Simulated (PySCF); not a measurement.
**Static response to an electric field**

(Me)3Zr-S-SiH3, C3H12SSiZr (singlet state).
Structure used (PBE0-D3(BJ)/def2-SVP), in Å, numbered top down from 1:
```xyz
18
C3H12SSiZr angstrom
Zr     0.103    0.506   -0.013
C      0.124    2.695   -0.292
C     -1.432    0.063    1.508
C     -0.496   -0.364   -1.950
S      2.348   -0.236    0.685
Si     1.642   -2.245    0.696
H      0.900    3.002   -1.016
H     -0.850    3.054   -0.673
H      0.324    3.222    0.659
H     -2.188   -0.646    1.124
H     -1.953    1.001    1.779
H     -1.010   -0.365    2.435
H      0.277   -1.014   -2.397
H     -0.697    0.458   -2.664
H     -1.422   -0.961   -1.855
H      0.182   -2.199    0.318
H      1.744   -2.866    2.047
H      2.347   -3.088   -0.312
```

Level: wB97X-D/def2-SVPD (PySCF), static field, nuclei fixed, core orbitals frozen in the response. The polarisability tensor in these axes (au):

```
x   128.21  -9.02   2.60
y    -9.02 146.26  -5.09
z     2.60  -5.09 123.75
```

Diagonalise the tensor; give its mean and Δα, where Δα² is half the sum of the squared differences of the eigenvalues.

Principal values 122.47, 124.57 and 151.18 au; mean 132.74 au = 19.67 Å³ = 21.89 × 10⁻⁴⁰ C²·m²/J; Δα = 27.72 au (21 % of the mean).

What is the dipole moment, and where does it point?

(-1.26, -0.39, -0.30) D, 1.35 D in size, pointing from the negative to the positive side. Measured along this direction, the outermost atoms are S5 at the negative end and H15 and H10 at the positive end.

Form Σ f/ω² (atomic units) for the 10 lowest TDDFT singlets, given as eV and f, and set it beside the mean polarisability, which is this sum over all singlets: 4.52, 0.0004; 4.66, 0.0007; 4.77, 0.0000; 4.86, 0.0001; 5.01, 0.0004; 5.04, 0.0004; 5.21, 0.0019; 5.41, 0.0036; 5.47, 0.0219; 5.54, 0.0157.

They add up to 1.13 au, 0.8 % of the 132.74 au; the largest single term is 0.54 au, from the state at 5.47 eV. Terms in order: 0.01, 0.02, 0.00, 0.00, 0.01, 0.01, 0.05, 0.09, 0.54, 0.38 au. Higher excitations give the rest. The strengths listed sum to 0.045.

Directions of the eigenvectors, and the extent of the frame along each?

Largest value along (-0.38, 0.90, -0.20), where the nuclei span 6.88 Å; middle along (0.88, 0.42, 0.21), 4.17 Å; least along (-0.27, 0.10, 0.96), 5.04 Å. The strongest response lies along the longest span, while the other two are in reverse order.

Estimate the molar refractivity from the static electronic polarisability.

Lorentz–Lorenz: R = (4π/3)N_A α = 2.5225 cm³/(mol·Å³) × 19.67 Å³ = 49.6 cm³/mol, in the limit of long wavelengths.

In a dilute gas of rigid molecules at 298 K, how does the orientational term μ²/3kT compare with the electronic polarisability?

In Gaussian units μ²/3kT = 14.80 Å³ against 19.67 Å³, a ratio of 0.75; the Debye molar polarisation (4π/3)N_A(α + μ²/3kT) is 86.9 cm³/mol, leaving out the vibrational part.

What would n − 1 = 2πNα be for an ideal gas of these molecules at 400 K and 1 atm, electronic part alone?

N = p/kT = 1.8347 × 10¹⁹ cm⁻³, so n − 1 = 2π × N × 19.67 × 10⁻²⁴ cm³ = 2268 × 10⁻⁶ at long wavelengths.

Geometry: PBE0-D3(BJ)/def2-SVP; no solvent, vibrations or thermal averaging. Atoms past krypton carry effective core potentials; spin–orbit coupling is left out.

Timing: the TDDFT wB97X-D/def2-SVPD run behind this (18 atoms in its input) took 78 s of wall time on one thread of Arm Neoverse V1, with a peak memory of 1.3 GiB. The host was shared with other jobs, which can slow a run.
